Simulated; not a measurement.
Input (B3LYP-D3(BJ)/def2-TZVP):

Input:
```yaml
crystal:
  periodic: [false, false, false]
  atoms:
    - {symbol: C, position_ang: [1.29576187, 0.23408852, 0.08956580]}
    - {symbol: C, position_ang: [-0.14711719, 0.38616034, 0.22611470]}
    - {symbol: C, position_ang: [-1.29148509, 0.87906566, 0.54172139]}
    - {symbol: C, position_ang: [-1.45998891, -0.41116084, -0.17060614]}
    - {symbol: H, position_ang: [1.62625514, -0.68597139, 0.57469398]}
    - {symbol: H, position_ang: [1.57311548, 0.18902115, -0.96500395]}
    - {symbol: H, position_ang: [1.80616192, 1.07823228, 0.55166700]}
    - {symbol: H, position_ang: [-1.70141367, -1.31414182, 0.37848267]}
    - {symbol: H, position_ang: [-1.75878591, -0.42813373, -1.21251151]}
basis:
  gaussian:
    orbitals: def2-TZVP
hamiltonian:
  xc: b3lyp
  dispersion: d3bj
magnetization: {spin_polarized: true, initial_magnetization: 1}
relax: {f_tol: 0.002, max_steps: 150}
```

Output:

```
WARN dft: RAYON_NUM_THREADS=4 ignored (pool sized by the plan → 4); use --threads N
Functional definition: B3LYP
integrals: 0.05 GiB planned
940 factors; their error is unknown
mean field: 0.73 GiB planned
mean field evaluation 1: about -4218.3707 eV, gradient 4.1e1 eV
mean field evaluation 2: about -4215.2653 eV, gradient 4.7e1 eV
mean field evaluation 4: about -4226.5120 eV, gradient 4.0e0 eV
mean field evaluation 8: about -4226.5893 eV, gradient 8.3e-2 eV
mean field evaluation 16: about -4226.5773 eV, gradient 4.1e-4 eV
mean field -4226.57730784 eV, -155.3238511859 hartree, gradient 8.8e-5 eV, S^2 0.757421; 0 other end points of the search recorded, 0 dependent functions left out
the calculation of the forces begins
reference -4226.57756552 eV, -155.3238606556 hartree; 15, 14 occupied and 139, 140 virtual orbitals, 940 factors
relax step   1: F+E_penalty+E_count = -4226.82690609 eV  Δ(F+E_penalty+E_count) = +0.000e0 eV  max|allowed force component| = 6.867e-1 eV/Å  Δτ_max = 0.0000 Å  (34 SCF iters, accepted)
these checks for a lower state are left out or cut short: starts, cluster_reference, orbital_swaps, neighbouring_geometries, increment
integrals: 0.05 GiB planned
940 factors; their error is unknown
mean field: 0.73 GiB planned
mean field -4226.58817316 eV, -155.3242504792 hartree, gradient 2.4e-5 eV, S^2 0.757287; 0 other end points of the search recorded, 0 dependent functions left out
the calculation of the forces begins
reference -4226.58843110 eV, -155.3242599585 hartree; 15, 14 occupied and 139, 140 virtual orbitals, 940 factors
relax step   2: F+E_penalty+E_count = -4226.83726931 eV  Δ(F+E_penalty+E_count) = -1.036e-2 eV  max|allowed force component| = 2.778e-1 eV/Å  Δτ_max = 0.0118 Å  (40 SCF iters, accepted)
these checks for a lower state are left out or cut short: starts, cluster_reference, orbital_swaps, neighbouring_geometries, increment
integrals: 0.05 GiB planned
940 factors; their error is unknown
mean field: 0.73 GiB planned
mean field evaluation 32: about -4226.5915 eV, gradient 2.2e-5 eV
mean field -4226.59147573 eV, -155.3243718465 hartree, gradient 2.2e-5 eV, S^2 0.757247; 0 other end points of the search recorded, 0 dependent functions left out
the calculation of the forces begins
reference -4226.59173368 eV, -155.3243813259 hartree; 15, 14 occupied and 139, 140 virtual orbitals, 940 factors
relax step   3: F+E_penalty+E_count = -4226.84003538 eV  Δ(F+E_penalty+E_count) = -2.766e-3 eV  max|allowed force component| = 1.679e-1 eV/Å  Δτ_max = 0.0109 Å  (39 SCF iters, accepted)
these checks for a lower state are left out or cut short: starts, cluster_reference, orbital_swaps, neighbouring_geometries, increment
integrals: 0.05 GiB planned
940 factors; their error is unknown
mean field: 0.73 GiB planned
mean field -4226.59243402 eV, -155.3244070631 hartree, gradient 1.9e-5 eV, S^2 0.757224; 0 other end points of the search recorded, 0 dependent functions left out
the calculation of the forces begins
reference -4226.59269195 eV, -155.3244165416 hartree; 15, 14 occupied and 139, 140 virtual orbitals, 940 factors
relax step   4: F+E_penalty+E_count = -4226.84083464 eV  Δ(F+E_penalty+E_count) = -7.993e-4 eV  max|allowed force component| = 8.855e-2 eV/Å  Δτ_max = 0.0050 Å  (39 SCF iters, accepted)
these checks for a lower state are left out or cut short: starts, cluster_reference, orbital_swaps, neighbouring_geometries, increment
integrals: 0.05 GiB planned
940 factors; their error is unknown
mean field: 0.73 GiB planned
mean field -4226.59201843 eV, -155.3243917905 hartree, gradient 2.1e-5 eV, S^2 0.757216; 0 other end points of the search recorded, 0 dependent functions left out
the calculation of the forces begins
reference -4226.59227631 eV, -155.3244012673 hartree; 15, 14 occupied and 139, 140 virtual orbitals, 940 factors
relax step   5: F+E_penalty+E_count = -4226.84079518 eV  Δ(F+E_penalty+E_count) = +3.947e-5 eV  max|allowed force component| = 1.084e-1 eV/Å  Δτ_max = 0.0113 Å  (39 SCF iters, rejected (line search))
these checks for a lower state are left out or cut short: starts, cluster_reference, orbital_swaps, neighbouring_geometries, increment
integrals: 0.05 GiB planned
940 factors; their error is unknown
mean field: 0.73 GiB planned
mean field -4226.59272367 eV, -155.3244177073 hartree, gradient 1.9e-5 eV, S^2 0.757208; 0 other end points of the search recorded, 0 dependent functions left out
the calculation of the forces begins
reference -4226.59298149 eV, -155.3244271822 hartree; 15, 14 occupied and 139, 140 virtual orbitals, 940 factors
relax step   6: F+E_penalty+E_count = -4226.84116163 eV  Δ(F+E_penalty+E_count) = -3.270e-4 eV  max|allowed force component| = 7.520e-3 eV/Å  Δτ_max = 0.0054 Å  (39 SCF iters, accepted)
these checks for a lower state are left out or cut short: starts, cluster_reference, orbital_swaps, neighbouring_geometries, increment
integrals: 0.05 GiB planned
940 factors; their error is unknown
mean field: 0.73 GiB planned
mean field -4226.59266690 eV, -155.3244156213 hartree, gradient 1.8e-5 eV, S^2 0.757209; 0 other end points of the search recorded, 0 dependent functions left out
the calculation of the forces begins
reference -4226.59292473 eV, -155.3244250962 hartree; 15, 14 occupied and 139, 140 virtual orbitals, 940 factors
relax step   7: F+E_penalty+E_count = -4226.84117614 eV  Δ(F+E_penalty+E_count) = -1.451e-5 eV  max|allowed force component| = 9.769e-4 eV/Å  Δτ_max = 0.0023 Å  (40 SCF iters, accepted)
integrals: 0.05 GiB planned
940 factors; their error is unknown
mean field: 0.73 GiB planned
mean field evaluation 64: about -4226.5927 eV, gradient 2.9e-4 eV
mean field -4226.59266690 eV, -155.3244156213 hartree, gradient 1.8e-5 eV, S^2 0.757209; 1 other end points of the search recorded, 0 dependent functions left out
the calculation of the forces begins
reference -4226.59292473 eV, -155.3244250962 hartree; 15, 14 occupied and 139, 140 virtual orbitals, 940 factors
Total energy: -4226.84143396 eV, -155.3335576422 hartree
Atom 0 at     1.299695     0.235731     0.090702 Å, force     0.000674    -0.000257    -0.000154 eV/Å
Atom 1 at    -0.146595     0.400813     0.236154 Å, force    -0.000197     0.000385     0.000031 eV/Å
Atom 2 at    -1.289725     0.871738     0.542032 Å, force    -0.000522    -0.000449    -0.000074 eV/Å
Atom 3 at    -1.483044    -0.413699    -0.172106 Å, force     0.000977     0.000849     0.000418 eV/Å
Atom 4 at     1.641760    -0.681235     0.576476 Å, force    -0.000125    -0.000000    -0.000173 eV/Å
Atom 5 at     1.585712     0.183763    -0.962538 Å, force    -0.000148    -0.000312     0.000108 eV/Å
Atom 6 at     1.817528     1.081953     0.547449 Å, force    -0.000419     0.000065     0.000019 eV/Å
Atom 7 at    -1.712258    -1.324485     0.377455 Å, force    -0.000124    -0.000186    -0.000099 eV/Å
Atom 8 at    -1.770569    -0.427418    -1.221501 Å, force    -0.000115    -0.000095    -0.000077 eV/Å
Dipole moment:     0.383874    -0.250447    -0.154531 e Å
```
